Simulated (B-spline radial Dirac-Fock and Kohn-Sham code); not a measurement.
Method: multi-electron Dirac-Fock with separately optimised hole states, Breit and Lamb-shift corrections added in first order. Computed with a B-spline atomic structure program. Free atoms and ions in their tabulated ground configurations, energies from the vacuum level.

Question: Order these levels by binding energy, lowest first.
A. Lv 3s
B. Ir⁶⁺ 2s
C. Se⁶⁺ 1s
D. Tl⁴⁺ 2s
E. Hs⁴⁺ 3p1/2
F. Au⁺ 2p1/2

Answer: E (8856.1 eV), A (11938.5 eV), C (12761.0 eV), B (13524.9 eV), F (13750.1 eV), D (15409.0 eV).

Question: Order these levels by binding energy, lowest first.
A. La⁺ 5s
B. Os³⁺ 4f7/2
C. Cs⁵⁺ 5s
D. Tm⁴⁺ 5p3/2
E. Cm⁴⁺ 6p1/2
F. La²⁺ 5p3/2

Answer: F (39.08 eV), A (51.02 eV), D (76.81 eV), E (78.95 eV), C (83.53 eV), B (92.03 eV).
